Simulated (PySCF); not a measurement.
The vertical singlet excitations below were computed for one of the candidates. The calculation used TDDFT wB97X-D/def2-SVPD, vertical, gas phase, core orbitals frozen in the response (PySCF 2.14.0, density-fitted response routines). Geometries: GFN2-xTB, one conformer each.

```csv
state,ν̃ (cm⁻¹),f,"main configurations (H = HOMO, L = LUMO)"
S1,29550,0.0009,H→L (94%)
S2,47330,0.415,H-1→L (92%)
S3,50350,0.362,H-2→L (91%)
S4,52180,0.0026,"H→L+1 (67%), H→L+2 (14%)"
S5,56550,0.017,H-1→L+1 (67%)
S6,57080,0.0062,"H→L+2 (37%), H→L+1 (17%), H→L+3 (16%)"
S7,60240,0.027,"H-3→L (36%), H→L+5 (15%), H→L+4 (13%)"
S8,61170,0.014,"H-3→L (42%), H-5→L (29%), H→L+6 (8%)"
```

Triplets computed (Tamm–Dancoff): 3.19, 3.61, 5.46 eV.

Orbital energies (eV): HOMO-3 -11.38, HOMO-2 -9.85, HOMO-1 -9.32, HOMO -8.76, LUMO 0.12, LUMO+1 2.21, LUMO+2 2.48.

**Question.** Which structure fits? All have the formula C3H8N2Si.
A. `N#C[SiH2]CCN`
B. `[H]/N=C/[C@@H]1C[SiH2]N1`
C. `C(=C)/C=N\N[SiH3]`
D. `C=C/C=N\[SiH2]N`
E. `C1(=C)[Si@H](N)NC1`

**Answer.** D. Its S1, at 3.66 eV, is the lowest among the candidates; the nearest of the others has S1 at 4.89 eV. S1 is HOMO→LUMO (94%). Löwdin shares by element: HOMO nitrogen 56% or more, carbon 19% or more, silicon 11%; LUMO carbon 62%, nitrogen 23% or more (atoms not listed hold the other 16%). At the same level the other candidates give, for their lowest levels:
- `C=C1CN[Si@H]1N`: 5.77 eV (f 0.003); 6.30 eV (f 0.003); 6.42 eV (f 0.014); 6.93 eV (f 0.043); 6.97 eV (f 0.155); T1 4.31 eV; HOMO -8.49, LUMO 1.62 eV
- `N#C[SiH2]CCN`: 7.01 eV (f 0.026); 7.27 eV (f 0.001); 7.54 eV (f 0.015); 7.60 eV (f 0.003); 7.87 eV (f 0.001); T1 6.14 eV; HOMO -9.83, LUMO 1.67 eV
- `[H]/N=C/[C@@H]1C[SiH2]N1`: 5.36 eV (f 0.002); 5.63 eV (f 0.008); 6.03 eV (f 0.007); 6.87 eV (f 0.011); 7.10 eV (f 0.091); T1 4.64 eV; HOMO -8.61, LUMO 1.51 eV
- `C=C/C=N\N[SiH3]`: 4.89 eV (f 0.586); 5.15 eV (f 0.002); 5.85 eV (f 0.004); 6.83 eV (f 0.011); 6.93 eV (f 0.000); T1 2.93 eV; HOMO -8.03, LUMO 0.57 eV

Conformer computed: `[CH2:1]=[CH:2]/[CH:3]=[N:4]\[SiH2:5][NH2:6]`: C1–C2–C3–N4 180°, C3–N4–Si5–N6 -128°, H–N6–Si5–N4 74°, H–N6–Si5–N4 -59°.

Time and hardware: 5 timed runs behind this (TDDFT wB97X-D/def2-SVPD; inputs of 14 atoms) needed 53 to 82 s of wall time each (median 60 s), on one thread of Arm Neoverse N1 (where recorded). Some hosts were shared with other jobs.
